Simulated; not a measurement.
# Nudged elastic band run: LiW4S8

Input file:

```yaml
crystal:
  lattice:
    - [6.36, 0.0, 0.0]
    - [-3.18, 5.507922, 0.0]
    - [0.0, 0.0, 15.15]
  atoms:
    - { symbol: W, position: [-0.02044726, -0.01787415, 0.17265126] }
    - { symbol: S, position: [0.316664, 0.16302505, 0.27404831] }
    - { symbol: S, position: [0.31857713, 0.161427, 0.07168353] }
    - { symbol: W, position: [-0.02042946, 0.50029393, 0.17264713] }
    - { symbol: S, position: [0.31662438, 0.6564913, 0.27404809] }
    - { symbol: S, position: [0.31854508, 0.65999939, 0.07167774] }
    - { symbol: W, position: [0.48572414, -0.00571552, 0.17237368] }
    - { symbol: S, position: [0.82354283, 0.1632258, 0.27403476] }
    - { symbol: S, position: [0.82014863, 0.16151672, 0.07168698] }
    - { symbol: W, position: [0.49751915, 0.50020572, 0.17264677] }
    - { symbol: S, position: [0.81850121, 0.66065634, 0.27827764] }
    - { symbol: S, position: [0.81891427, 0.66088558, 0.06728122] }
    - { symbol: Li, position: [0.48608679, 0.99447675, 0.3645667] }
magnetization:
  spin_polarized: true
basis:
  ecutwfc: 420.0
kpoints:
  mp_grid: { grid: [3, 3, 1] }
hamiltonian:
  xc: lda
scf:
  occupations: { method: gaussian, width: 0.05 }
  lower_state_search: "off"
neb:
  images: 5
  f_tol: 0.05
  initial_path: idpp
  max_iterations: 58
  spring: 2.0
  final_atoms:
    - { symbol: W, position: [-0.00248087, 0.00020568, 0.17264677] }
    - { symbol: S, position: [0.31850119, 0.1606563, 0.27827764] }
    - { symbol: S, position: [0.31891425, 0.16088554, 0.06728122] }
    - { symbol: W, position: [-0.01427588, 0.49428444, 0.17237368] }
    - { symbol: S, position: [0.32354281, 0.66322576, 0.27403476] }
    - { symbol: S, position: [0.32014861, 0.66151668, 0.07168698] }
    - { symbol: W, position: [0.47957052, 0.00029389, 0.17264713] }
    - { symbol: S, position: [0.81662436, 0.15649126, 0.27404809] }
    - { symbol: S, position: [0.81854506, 0.15999935, 0.07167774] }
    - { symbol: W, position: [0.47955272, 0.48212581, 0.17265126] }
    - { symbol: S, position: [0.81666398, 0.66302501, 0.27404831] }
    - { symbol: S, position: [0.81857711, 0.66142696, 0.07168353] }
    - { symbol: Li, position: [0.98608677, 1.49447671, 0.3645667] }
  order_check: true
```

Launched with:

```bash
$ dft run input.yaml --threads 4 --pin off --max-ram 10240MiB --backend cpu --events-out ev --progress --plain --runs-dir out
```

Output, in part (warnings, iteration lines):

```
NEB end point (image 0): max|allowed force component| = 1.617e-2 eV/Å (the criterion of neb.relax_end_points is 1.000e-2)
NEB end point (image 6): max|allowed force component| = 1.617e-2 eV/Å (the criterion of neb.relax_end_points is 1.000e-2)
NEB iter   1: max|band force component| = 7.743e-1 eV/Å  barrier→ = 0.7445 eV  barrier← = 0.7445 eV  Δτ_max = 0.2000 Å  (93 SCF iters)
NEB iter   2: max|band force component| = 4.145e-1 eV/Å  barrier→ = 0.5871 eV  barrier← = 0.5871 eV  CI = image 3  Δτ_max = 0.1997 Å  (51 SCF iters)
NEB iter   3: max|band force component| = 4.280e-1 eV/Å  barrier→ = 0.4843 eV  barrier← = 0.4843 eV  CI = image 3  Δτ_max = 0.2000 Å  (50 SCF iters)
NEB iter   4: max|band force component| = 3.782e-1 eV/Å  barrier→ = 0.3847 eV  barrier← = 0.3847 eV  CI = image 3  Δτ_max = 0.2000 Å  (46 SCF iters)
NEB iter   5: max|band force component| = 3.114e-1 eV/Å  barrier→ = 0.3208 eV  barrier← = 0.3208 eV  CI = image 2  Δτ_max = 0.1996 Å  (47 SCF iters)
NEB iter   6: max|band force component| = 1.322e-1 eV/Å  barrier→ = 0.3171 eV  barrier← = 0.3171 eV  CI = image 2  Δτ_max = 0.0456 Å  (44 SCF iters)
NEB iter   7: max|band force component| = 8.407e-2 eV/Å  barrier→ = 0.3162 eV  barrier← = 0.3162 eV  CI = image 2  Δτ_max = 0.0174 Å  (37 SCF iters)
NEB iter   8: max|band force component| = 6.226e-2 eV/Å  barrier→ = 0.3158 eV  barrier← = 0.3158 eV  CI = image 2  Δτ_max = 0.0111 Å  (36 SCF iters)
NEB iter   9: max|band force component| = 3.615e-2 eV/Å  barrier→ = 0.3157 eV  barrier← = 0.3157 eV  CI = image 2  CI's point: of a kind that is not told: the force calls were inconclusive, a negative curvature could not be distinguished from the path's own, the only one lies far off the path, or fixed occupations may fill a level only in part  Δτ_max = 0.0000 Å  (368 SCF iters)
```

The forces met the threshold. The profile has 2 maxima (images 2, 4) with wells between them (image 3): this band takes more than one step, which may be the mechanism or a detour left from its start path. By the program's own check the climbing image is of a kind that is not told: the force calls were inconclusive, a negative curvature could not be distinguished from the path's own, the only one lies far off the path, or fixed occupations may fill a level only in part (lowest curvatures found: -0.79 and 1.21 eV/Å²). Limits of this set-up: slab without dipole correction.

Final band (atoms are numbered from 1 in the order of the input):

| image | path coordinate (Å) | energy (eV) | S2–Li13 (Å) | W7–Li13 (Å) | W4–Li13 (Å) |
| --- | --- | --- | --- | --- | --- |
| 0 | 0.00 | 0.00 | 2.31 | 2.91 | 4.31 |
| 1 | 0.57 | 0.19 | 2.26 | 3.10 | 4.07 |
| 2 | 1.15 | 0.32 | 2.27 | 3.32 | 3.85 |
| 3 | 1.75 | 0.26 | 2.35 | 3.53 | 3.56 |
| 4 | 2.36 | 0.31 | 2.84 | 3.82 | 3.34 |
| 5 | 2.97 | 0.20 | 3.35 | 4.06 | 3.11 |
| 6 | 3.58 | 0.00 | 3.90 | 4.31 | 2.91 |

The run took 7.6 min on 4 threads of Intel(R) Xeon(R) Platinum 8488C (Sapphire Rapids) (shared host), peak memory 2.3 GiB.
